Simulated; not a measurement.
The numbers below are computed, except where a source is named.
Fl I, 114 electrons, occupied as [Rn] 5f14 6d10 7s1.75 7p2 7d0.25 (fractional occupations, a model configuration).

Level of theory: scalar-relativistic Kohn-Sham, PBE, spin-polarised, spherical densities, finite nucleus; open shells are filled with parallel spins first (spin-orbit coupling, left out, can overturn this in heavy ions); Fermi nuclear charge, rms radius 6.1 fm (estimated from 0.836 A^(1/3) + 0.57 fm) (a radial shooting solver on a logarithmic mesh with Libxc functionals).

Energy parts (hartree):
total: -49230.6841
kinetic: 66226.9360
electron-nucleus: -132148.5566
Hartree: 17397.3315
exchange-correlation: -706.3951

Orbitals (lengths in bohr, moments of r in powers of bohr; <r^-3> diverges for s and p1/2; r(90%) holds 90 % of the orbital's charge):
| orbital | occ. | eigenvalue (hartree) | <r^-3> | r(90%) |
|---|---|---|---|---|
| 1s up | 1 | -7417.099 | - | 0.0181 |
| 1s down | 1 | -7417.098 | - | 0.0181 |
| 2s up | 1 | -1523.768 | - | 0.0631 |
| 2s down | 1 | -1523.768 | - | 0.0631 |
| 2p up | 3 | -1129.460 | 126700 | 0.0669 |
| 2p down | 3 | -1129.460 | 126700 | 0.0669 |
| 3s up | 1 | -410.3038 | - | 0.154 |
| 3s down | 1 | -410.3035 | - | 0.154 |
| 3p up | 3 | -305.3986 | 33620 | 0.172 |
| 3p down | 3 | -305.3983 | 33620 | 0.172 |
| 3d up | 5 | -244.0886 | 2867 | 0.164 |
| 3d down | 5 | -244.0883 | 2867 | 0.164 |
| 4s up | 1 | -118.3531 | - | 0.318 |
| 4s down | 1 | -118.3526 | - | 0.318 |
| 4p up | 3 | -84.44278 | 9840 | 0.361 |
| 4p down | 3 | -84.44228 | 9840 | 0.361 |
| 4d up | 5 | -61.13761 | 793.2 | 0.381 |
| 4d down | 5 | -61.13709 | 793.2 | 0.381 |
| 4f up | 7 | -39.83397 | 186.2 | 0.373 |
| 4f down | 7 | -39.83348 | 186.2 | 0.373 |
| 5s up | 1 | -31.33438 | - | 0.614 |
| 5s down | 1 | -31.33357 | - | 0.614 |
| 5p up | 3 | -20.00195 | 2849 | 0.718 |
| 5p down | 3 | -20.00116 | 2849 | 0.718 |
| 5d up | 5 | -11.45720 | 204.2 | 0.822 |
| 5d down | 5 | -11.45612 | 204.2 | 0.822 |
| 6s up | 1 | -6.03021 | - | 1.24 |
| 6s down | 1 | -6.02813 | - | 1.24 |
| 5f up | 7 | -3.68054 | 35.83 | 1.01 |
| 5f down | 7 | -3.67910 | 35.84 | 1.01 |
| 6p up | 3 | -2.91178 | 595.8 | 1.57 |
| 6p down | 3 | -2.90948 | 596.4 | 1.57 |
| 6d up | 5 | -0.69593 | 26.03 | 2.31 |
| 6d down | 5 | -0.68312 | 26.60 | 2.27 |
| 7s up | 1 | -0.63812 | - | 3.13 |
| 7s down | 0.75 | -0.60344 | - | 3.09 |
| 7p up | 2 | -0.17840 | 45.03 | 5.10 |
| 7d up | 0.25 | -0.01115 | 0.04202 | 25.9 |

The highest occupied level is 7d up at -0.303 eV. Summed over all electrons, <r^2> = 172.9 bohr^2, which gives a Langevin (diamagnetic) susceptibility term of -137 x 10^-6 cm^3/mol.

Empty levels of this run are not shown, since the potential may be unsettled where no density lies.

The run behind this took 1.1 s on one thread (processor not recorded).
